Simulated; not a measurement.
Reaction (ligand exchange at a B–C bond): `CB(F)C[SiH3]` + HCl → `FB(Cl)C[SiH3]` + CH₄

Computed with an electronic-structure code on PBE0-D4/def2-TZVP structures; ΔE is electronic, products minus reactants. CCSD(T)/CBS is the MP2 limit (def2-TZVPP, def2-QZVPP) plus CCSD(T) − MP2 in def2-TZVPP, frozen cores. This one scheme is used for every species. Functionals use def2-TZVPP. B3LYP here is the variant with VWN-RPA as its local correlation; programs differ in this. One conformer a species, not always the lowest.

`CB(F)C[SiH3]`:

Cartesian coordinates in Å:
```
C -1.559 -0.258 1.178
B -0.248 0.530 0.858
F -0.224 1.834 1.158
C 1.026 -0.077 0.207
Si 0.920 -0.010 -1.671
H -1.545 -0.529 2.242
H -1.658 -1.187 0.613
H -2.452 0.354 1.028
H 1.145 -1.135 0.461
H 1.931 0.468 0.492
H -0.266 -0.773 -2.148
H 0.795 1.394 -2.141
H 2.137 -0.610 -2.277
```

HCl:

Z-matrix (Å, degrees):
```
Cl
H 1 1.279
```

`FB(Cl)C[SiH3]`:

```xyz
10

F     2.415   -0.264    0.394
B     1.287   -0.826   -0.002
Cl    1.061   -2.519    0.426
C     0.210   -0.018   -0.753
Si   -1.065    0.714    0.435
H     0.659    0.821   -1.293
H    -0.350   -0.644   -1.451
H    -2.029    1.544   -0.332
H    -1.799   -0.375    1.127
H    -0.389    1.565    1.448
```

CH₄:

Z-matrix (Å, degrees):
```
C
H 1 1.090
H 1 1.090 2 109.5
H 1 1.090 2 109.5 3 -120.0
H 1 1.090 2 109.5 3 120.0
```

```tsv
level	ΔE (kJ/mol)	difference from CCSD(T)/CBS
PBE-D4	-91.4	-2.2
r2SCAN-D4	-94.5	-5.3
PBE0-D4	-90.3	-1.1
B3LYP-D4	-91.8	-2.6
ωB97X-V	-89.9	-0.7
ωB97M-V	-90.2	-1.0
B2PLYP	-93.2	-4.0
PBE	-91.7	-2.5
r2SCAN	-94.8	-5.6
HF/def2-TZVPP	-92.9	-3.7
MP2/def2-TZVPP	-94.7	-5.5
SCS-MP2/def2-TZVPP	-93.3	-4.1
CCSD/def2-TZVPP	-88.0	1.2
HF/def2-QZVPP	-92.5	-3.3
SCS-MP2/def2-QZVPP	-93.0	-3.8
CCSD/CBS(def2)	-87.7	1.5
CCSD(T)/CBS	-89.2	0
```

Largest T1 diagnostic among the species: 0.012.

CCSD(T)/CBS has its own doubt, a few kJ/mol and more with outer-core shells, so smaller differences from it don't rank the levels.

Wall-clock times of runs on species here (2 to 13 atoms): PBE-D4/def2-TZVPP single point (4 runs), 0.25 to 2.7 s each on 2 to 4 threads; B97M-V/def2-TZVPP single point (3 runs), 0.7 to 3.9 s each on 2 to 4 threads; B3LYP-D4/def2-TZVPP single point (4 runs), 0.25 to 5 s each on 2 to 4 threads; CCSD(T)/def2-QZVPP single point (2 runs), 0.95 to 4.8 s each on 2 threads; MP2/def2-QZVPP single point (2 runs), 15 to 21 s each on 4 threads; CCSD(T)/def2-TZVPP single point (4 runs), 0.25 s to 2.4 min each on 2 to 4 threads. They ran on Arm Neoverse V1 or Intel Xeon 6975P-C (where recorded). Some hosts were shared, and the program was a development build.
